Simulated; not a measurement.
Values are calculated unless marked as measured or tabulated.
All-electron atom: F III in [He] 2s2 2p2 3d1 (not the ground configuration). Code: a radial shooting solver on a logarithmic mesh with Libxc functionals. Model: scalar-relativistic Kohn-Sham, RPBE, spin-polarised, spherical densities, point nucleus; open shells are filled with parallel spins first.

Normalised radial functions P(r) = r R(r), r in bohr:

```
   r/bohr * 2s up (the largest magnitude, 1.12, reaches the edge; | marks zero)
 0.005566                             | *
 0.007075                             | *
 0.008995                             |  *
  0.01143                             |   *
  0.01454                             |   *
  0.01848                             |    *
  0.02349                             |     *
  0.02986                             |       *
  0.03796                             |        *
  0.04826                             |         *
  0.06135                             |           *
  0.07799                             |           *
  0.09915                             |           *
    0.126                             |          *
   0.1602                             |        *
   0.2037                             |   *
    0.261                           * |
   0.3318                   *         |
   0.4218           *                 |
   0.5363     *                       |
   0.6817  *                          |
   0.8667   *                         |
    1.102         *                   |
    1.401                *            |
     1.78                      *      |
    2.263                          *  |
    2.877                            *|
    3.658                             *
     4.65                             *
    5.911                             *
    7.515                             *
    9.553                             *
```

2s up: eigenvalue -83.619 eV, 1 radial node at r = 0.242 bohr, <r> = 0.873 bohr, 90 % of the charge inside 1.36 bohr.

Cost: the calculation behind this took 0.08 s on one thread (processor not recorded).
